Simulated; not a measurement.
Ir4+, 73 electrons, occupied as [Xe] 4f14 5d5 (the NIST ground configuration). Calculated with a radial shooting solver on a logarithmic mesh with Libxc functionals: scalar-relativistic Kohn-Sham, BP86, spin-polarised, spherical densities, point nucleus; open shells are filled with parallel spins first (spin-orbit coupling, left out, can overturn this in heavy ions).

Local quantities along the radius. ELF = 1/(1 + alpha^2) is the electron localisation function; alpha = (tau - tau_W)/tau_unif compares the Pauli kinetic energy density with that of the uniform gas (summed over spins); s = |grad rho|/(2 (3 pi^2)^(1/3) rho^(4/3)) is the reduced gradient; 4 pi r^2 rho is in e/bohr; -r V(r) is the screened charge that the Kohn-Sham potential of spin up presents (atomic units). tau is taken from the large components.

r (bohr)     ELF    alpha       s  4 pi r^2 rho  -r V(r)
0.0006539  1.000  0.02144   1.148         4.843    76.75
0.0008791  1.000  0.02232  0.9641         7.628    76.63
0.001182   0.999  0.02382  0.8276         11.87    76.48
0.001576   0.999  0.02618  0.7307         17.97    76.28
0.002119   0.999  0.03004  0.6612         26.93    76.01
0.002849   0.999  0.03630  0.6172         39.20    75.64
0.003831   0.998  0.04686  0.5957         54.88    75.16
0.005151   0.996  0.06578  0.5956         72.95    74.53
0.00687    0.990   0.1012  0.6160         90.13    73.72
0.009236   0.969   0.1785  0.6576         102.8    72.66
0.01242    0.886   0.3589  0.7099         106.0    71.29
0.0167     0.629   0.7683  0.7238         99.88    69.56
0.02245    0.360    1.335  0.5888         94.11    67.38
0.02994    0.383    1.270  0.3540         103.0    64.78
0.04025    0.632   0.7628  0.2843         128.2    61.59
0.05412    0.741   0.5909  0.3831         143.4    57.74
0.07276    0.551   0.9018  0.4825         126.8    53.20
0.09704    0.346    1.375  0.3360         110.8    48.16
0.1305     0.586   0.8401  0.2162         127.2    42.54
0.1754     0.708   0.6421  0.3940         123.2    36.48
0.2358     0.347    1.372  0.4864         79.73    30.19
0.3171     0.433    1.144  0.1589         75.13    24.02
0.4229     0.714   0.6327  0.2949         82.40    18.38
0.5686     0.550   0.9037  0.5384         51.38    13.53
0.7644     0.332    1.419  0.5232         25.80    9.968
1.028      0.591   0.8320  0.4754         17.54    7.598
1.382      0.654   0.7269  0.7518         9.750    6.065
1.843      0.429    1.153   1.286         3.497    5.214
2.478      0.129    2.598   2.607        0.7216    4.689
3.331      0.011    9.598   6.982       0.07053    4.298
4.479      0.000    73.83   26.80      0.002382    4.243

On this mesh the ELF has minima near r = 0.026, 0.097, 0.27, 0.76 bohr, which separate the shells, and maxima near 0.054 (0.74), 0.18 (0.71), 0.42 (0.71), 1.2 (0.67).

Self-consistent cycle (total energy in hartree, residual of the potential): 1: -17786.46170, 2e+01; 2: -17818.01381, 1e+01; 3: -17825.94259, 1e+00; 4: -17825.87559, 2e+00; 5: -17826.09582, 2e-01; 6: -17826.10478, 5e-02; 7: -17826.10492, 3e-02; 8: -17826.10508, 4e-03; 9: -17826.10509, 1e-04; 10: -17826.10509, 8e-05; 11: -17826.10509, 2e-05; 12: -17826.10509, 2e-07; 13: -17826.10509, 3e-08; 14: -17826.10509, 1e-08.

The calculation behind this needed 0.3 s of wall time on one thread of Arm Neoverse V2. The host was shared with other jobs.
